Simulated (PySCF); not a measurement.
# A survey of $^{29}$Si NMR shifts

[PySCF 2.14: shieldings: GIAO PBE0/pcSseg-1; geometry: GFN2-xTB; one computed conformer; no relativistic terms; fast rotation and ring inversion assumed for equivalent nuclei; in vacuum]

Shieldings were converted by a linear fit to measured shifts: $^{29}$Si: δ = 279.94 − 0.822σ (rms 8.9 ppm, 72 shifts, 25.8 ppm with the 6 outliers that the fit left out vs TMS, solution or neat liquid). Occasional misses reach two or three times the rms, and more in compound classes unlike the fitted ones.

(1) Give the $^{29}$Si shifts of `CC#C[Si@@H]1C[SiH2][C@@H](C#N)C1`, `N#C[Si@@H]1NC[C@H](CF)N1`, `N#CC[Si@@H]([SiH2]N)N([SiH3])[SiH3]`, `C[Si@]1(C[SiH3])C=CC=C1C#N`.

(2) Match the shifts -8.3, -16.6, -27.3, -42.8 ppm to `CN[SiH2]n1cncc1F`, `C=C[C@@]1([C@@H](F)OC)CC[SiH2]1`, `C[Si](C)(C)C[P@](C)(=O)O`, `CC(=O)O[SiH2]C/C(F)=C\F`.

Answers

(1) 
```json
{"compound": "[CH3:1][C:2]#[C:3][Si@@H:4]1[CH2:5][SiH2:6][C@@H:7]([C:8]#[N:9])[CH2:10]1", "environment": "Si6: silicon bonded to 2 C, 2 H, in a 5-membered ring", "δ (ppm)": "-22.8"}
{"compound": "[CH3:1][C:2]#[C:3][Si@@H:4]1[CH2:5][SiH2:6][C@@H:7]([C:8]#[N:9])[CH2:10]1", "environment": "Si4: silicon bonded to 3 C, H, in a 5-membered ring", "δ (ppm)": "-29.8"}
{"compound": "N#C[Si@@H]1NC[C@H](CF)N1", "environment": "silicon bonded to C, 2 N, H, in a 5-membered ring", "δ (ppm)": "-46.5"}
{"compound": "[N:1]#[C:2][CH2:3][Si@@H:4]([SiH2:5][NH2:6])[N:7]([SiH3:8])[SiH3:9]", "environment": "Si4: silicon bonded to C, N, Si, H", "δ (ppm)": "-18.8"}
{"compound": "[N:1]#[C:2][CH2:3][Si@@H:4]([SiH2:5][NH2:6])[N:7]([SiH3:8])[SiH3:9]", "environment": "Si8/9: silicon bonded to N, 3 H (×2)", "δ (ppm)": "-47.1"}
{"compound": "[N:1]#[C:2][CH2:3][Si@@H:4]([SiH2:5][NH2:6])[N:7]([SiH3:8])[SiH3:9]", "environment": "Si5: silicon bonded to N, Si, 2 H", "δ (ppm)": "-52.9"}
{"compound": "[CH3:1][Si@:2]1([CH2:3][SiH3:4])[CH:5]=[CH:6][CH:7]=[C:8]1[C:9]#[N:10]", "environment": "Si2: silicon bonded to 4 C, in a 5-membered ring", "δ (ppm)": "2.0"}
{"compound": "[CH3:1][Si@:2]1([CH2:3][SiH3:4])[CH:5]=[CH:6][CH:7]=[C:8]1[C:9]#[N:10]", "environment": "Si4: silicon bonded to C, 3 H", "δ (ppm)": "-71.0"}
```

(2) -8.3: C[Si](C)(C)C[P@](C)(=O)O (silicon bonded to 4 C); -16.6: C=C[C@@]1([C@@H](F)OC)CC[SiH2]1 (silicon bonded to 2 C, 2 H, in a 4-membered ring); -27.3: CC(=O)O[SiH2]C/C(F)=C\F (silicon bonded to C, O, 2 H); -42.8: CN[SiH2]n1cncc1F (silicon bonded to 2 N, 2 H).

Run times: 8 timed runs behind this (PBE0/pcSseg-1 NMR shielding; inputs of 17 to 24 atoms) took 33 s to 3.5 min of wall time each (median 86 s), on one thread of various Arm Neoverse and Intel Xeon processors (where recorded). Some hosts were shared, so the times are rough.
